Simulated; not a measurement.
Consider the substitution at a C–C bond: `CC[CH2][SnH3]` + `[SH][Zn][Cl]` → `C[S][Zn][Cl]` + `C[CH2][SnH3]`.

Program: an electronic-structure code. Geometries: PBE0-D4/def2-TZVP. ΔE: electronic, gas phase. CCSD(T)/CBS is the MP2 limit (def2-TZVPP, def2-QZVPP) plus CCSD(T) − MP2 in def2-TZVPP, frozen cores. Functionals use def2-TZVPP. Elements past krypton have def2 core potentials. For Sn outer-core shells are correlated without core-valence functions, which leaves a few kJ/mol of doubt a bond. Scalar relativity is left out up to krypton. One conformer a species, not always the lowest.

`CC[CH2][SnH3]`:

Z-matrix (Å, degrees):
```
C
C 1 1.521
H 1 1.093 2 111.5
H 1 1.094 2 111.0 3 120.2
H 1 1.094 2 111.0 3 -120.2
C 2 1.522 1 112.7 3 180.0
H 2 1.096 1 109.2 3 -57.7
H 2 1.096 1 109.3 3 57.6
Sn 6 2.149 2 113.4 1 179.8
H 6 1.094 2 110.7 1 58.9
H 6 1.094 2 110.7 1 -59.2
H 9 1.711 6 109.8 2 59.9
H 9 1.711 6 109.7 2 -59.2
H 9 1.710 6 111.1 2 -179.6
```

`[SH][Zn][Cl]`:

```xyz
4

S     1.154   -0.970   -0.589
Zn   -0.256    0.590   -0.129
Cl   -1.617    2.124    0.296
H     0.719   -1.743    0.422
```

`C[S][Zn][Cl]`:

Cartesian coordinates in Å:
```
C 0.502 -1.074 0.190
S 1.193 0.602 -0.013
Zn -0.578 1.789 -0.299
Cl -2.296 2.961 -0.581
H -0.145 -1.143 1.062
H 1.357 -1.733 0.341
H -0.033 -1.402 -0.700
```

`C[CH2][SnH3]`:

Cartesian coordinates in Å:
```
C -0.468 0.674 -1.268
C 0.584 -0.144 -0.534
Sn 0.071 -0.539 1.516
H -1.436 0.166 -1.286
H -0.622 1.649 -0.797
H -0.178 0.858 -2.307
H 0.740 -1.110 -1.021
H 1.550 0.367 -0.534
H -1.406 -1.399 1.585
H -0.122 0.940 2.356
H 1.287 -1.461 2.289
```

```csv
species,ωB97M-V energy (Eh)
`CC[CH2][SnH3]`,-334.51829
`[SH][Zn][Cl]`,-2638.36759
`C[S][Zn][Cl]`,-2677.66303
`C[CH2][SnH3]`,-295.21261
```

(1) Work out ΔE.

Largest T1 diagnostic among the species: 0.014.

Answers

(1) ΔE = (-2677.66303) + (-295.21261) − (-334.51829) − (-2638.36759) = 0.01024 Eh = +6.4 kcal/mol. CCSD(T)/CBS gives +6.7 kcal/mol.

From PBE to PBE0 (25 % exact exchange), in def2-TZVPP and without D4, ΔE moves by +0.9 kcal/mol.

Wall-clock times of runs on species here (4 to 14 atoms): PBE0-D4/def2-TZVPP single point (4 runs), 1.2 to 3.6 s each; B97M-V/def2-TZVPP single point (3 runs), 3.2 to 6 s each; wB97M-V/def2-TZVPP single point (4 runs), 4 to 14 s each; MP2/def2-QZVPP single point (2 runs), 12 to 34 s each; PBE0-D4/def2-TZVP vibrational analysis (3 runs), 20 to 83 s each; CCSD(T)/def2-TZVPP single point (2 runs), 73 s to 6 min each. They ran on 4 threads of various Arm Neoverse and Intel Xeon processors. The hosts were shared, and the program was a development build.
